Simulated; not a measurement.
Values are calculated unless marked as measured or tabulated.
Mc, 115 electrons, occupied as [Rn] 5f14 6d10 7s2 7p3 (a chosen configuration; the ground configuration is not known). Level of theory: Dirac Kohn-Sham, PBE, spin-unpolarised, spherical densities, finite nucleus; open shells are shared between the two j in proportion to 2j + 1; Fermi nuclear charge, rms radius 6.1 fm (estimated from 0.836 A^(1/3) + 0.57 fm) (a radial shooting solver on a logarithmic mesh with Libxc functionals).

Normalised radial functions P(r) = r R(r) (large component), r in bohr:

r	5f7/2	6d3/2	7p1/2
0.002216	0.0000	0.0006	0.0335
0.003076	0.0000	0.0013	0.0424
0.004236	0.0000	0.0026	0.0532
0.00588	0.0001	0.0053	0.0663
0.008162	0.0003	0.0108	0.0803
0.01124	0.0009	0.0215	0.0915
0.0156	0.0029	0.0425	0.0932
0.02166	0.0090	0.0801	0.0739
0.02983	0.0255	0.1373	0.0246
0.04141	0.0686	0.2102	-0.0533
0.05749	0.1662	0.2602	-0.1198
0.07917	0.3441	0.2138	-0.1032
0.1099	0.6002	0.0068	0.0319
0.1513	0.7918	-0.2667	0.1652
0.2101	0.6556	-0.3228	0.0868
0.2916	-0.0041	0.0512	-0.1716
0.4016	-0.8837	0.4751	-0.1971
0.5575	-1.3716	0.3181	0.1535
0.774	-1.1438	-0.3989	0.3550
1.066	-0.6065	-0.9276	0.0301
1.48	-0.1987	-0.8878	-0.4989
2.054	-0.0382	-0.5157	-0.7285
2.829	-0.0041	-0.2001	-0.5947
3.927	-0.0002	-0.0477	-0.3205
5.407	0.0000	-0.0067	-0.1165
7.507	0.0000	-0.0004	-0.0248
10.42	0.0000	0.0000	-0.0026

5f7/2: eigenvalue -106.43 eV, 1 radial node at r = 0.291 bohr, <r> = 0.665 bohr, 90 % of the charge inside 0.996 bohr. 6d3/2: eigenvalue -24.244 eV, 3 radial nodes at r = 0.111, 0.282, 0.653 bohr, <r> = 1.42 bohr, 90 % of the charge inside 2.09 bohr. 7p1/2: eigenvalue -8.523 eV, 5 radial nodes at r = 0.0334, 0.103, 0.236, 0.493, 1.09 bohr, <r> = 2.50 bohr, 90 % of the charge inside 3.72 bohr.

Run time: the run behind this needed 0.21 s of wall time on one thread (processor not recorded).
